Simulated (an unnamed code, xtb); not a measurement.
## Relative energy of two isomers of C5H6Si

We compare X, `C#CC1=C[SiH2]C1`, a singlet, with Y, `C#CC1=CC[SiH2]1`, a singlet. Both are isolated molecules in the gas phase, relaxed with PBE-D3(BJ)/def2-SVP.

X (Å):

```xyz
12

C    -1.5827   -1.6376   -0.5979
C    -1.1126   -0.6980    0.0370
C    -0.5460    0.3596    0.8033
C    -0.6506    1.7159    0.6031
C     0.3241    0.1381    2.0508
Si    0.4167    2.0588    2.1052
H    -2.0017   -2.4583   -1.1633
H    -1.2058    2.2116   -0.2057
H     1.7687    2.6836    1.8787
H    -0.2264    2.7410    3.2846
H    -0.2097   -0.3744    2.8775
H     1.2624   -0.4165    1.8436
```

Y (Å):

| atom | x (Å) | y (Å) | z (Å) |
| --- | --- | --- | --- |
| C | -1.4023 | -1.1936 | -1.3217 |
| C | -0.9947 | -0.4896 | -0.4009 |
| C | -0.5170 | 0.2643 | 0.6895 |
| C | -0.3628 | 1.6212 | 0.8418 |
| C | 0.1965 | 1.9030 | 2.2257 |
| Si | 0.1478 | -0.0043 | 2.4435 |
| H | -1.7638 | -1.8014 | -2.1388 |
| H | -0.6053 | 2.3898 | 0.0816 |
| H | 1.1952 | 2.3900 | 2.2253 |
| H | -0.4726 | 2.5070 | 2.8755 |
| H | -0.8096 | -0.5578 | 3.4650 |
| H | 1.4669 | -0.7173 | 2.5778 |

Energies in hartree; the thermal terms are from GFN2-xTB frequencies at re-optimised GFN2-xTB minima (ideal gas, soft modes damped towards free rotors, one conformer each, 298.15 K, 1 atm) and include the zero-point energy:

|  | X | Y |
| --- | --- | --- |
| E, CCSD(T)/def2-SVP | −482.248578 | −482.248720 |
| E, MP2/def2-SVP | −482.165278 | −482.165291 |
| E, MP2/def2-TZVPP | −482.638657 | −482.638727 |
| zero-point energy | 0.082502 | 0.082380 |
| H(298 K) − E | 0.090465 | 0.090400 |
| G(298 K) − E | 0.052024 | 0.051864 |

Q: Correct the CCSD(T) difference for the basis set by the MP2 change, then work out ΔE, ΔE₀, ΔH and ΔG for X → Y in kcal/mol (1 Eh = 627.51 kcal/mol) and the equilibrium ratio [Y]/[X].

A: 1. Differences Y − X: CCSD(T) −0.000142, MP2 in the small set −0.000013, MP2 in the large set −0.000070 Eh.
2. ΔE = −0.000142 + (−0.000070 − (−0.000013)) = −0.000199 Eh = −0.12 kcal/mol.
3. ΔE₀ = ΔE + ΔZPE = −0.000199 + (−0.000122) Eh = −0.20 kcal/mol.
4. ΔH = ΔE + (−0.000065) Eh = −0.17 kcal/mol.
5. ΔG = ΔE + (−0.000160) Eh = −0.23 kcal/mol, so ΔS = (ΔH − ΔG)/T = +0.8 J/(mol K).
6. kT = 0.9442 mEh, so K = [Y]/[X] = exp(−ΔG/kT) = exp(+0.38) ≈ 1.5.

The two are too close for this level to say which is favoured. An error of 1 kcal/mol in ΔG would change K by a factor of 5.4. Mirror images and further conformers aren't counted.

As drawn, both hold the same kinds of bond in the same numbers.

Other levels gave ΔE = 0.0 (GFN2-xTB); −1.4 (HF/STO-3G, GFN2-xTB geometries); −0.6 (r2SCAN-D4/def2-SVP, GFN2-xTB geometries); −1.2 (PBE-D3(BJ)/def2-SVP); −0.7 (HF/def2-SVP); 0.0 (MP2/def2-SVP); −0.1 (CCSD(T)/def2-SVP) kcal/mol. The correlated steps freeze 10 core orbitals. Programs: unnamed code, xtb 6.7.1.

Wall-clock times with 12 atoms in the input: unnamed code (10 runs), 0.37 to 16 s each. They ran on 2 threads of Intel Xeon at 2.7 GHz. The times give a sense of scale. The hosts were shared, so the times are rough. The unnamed code was a development build.
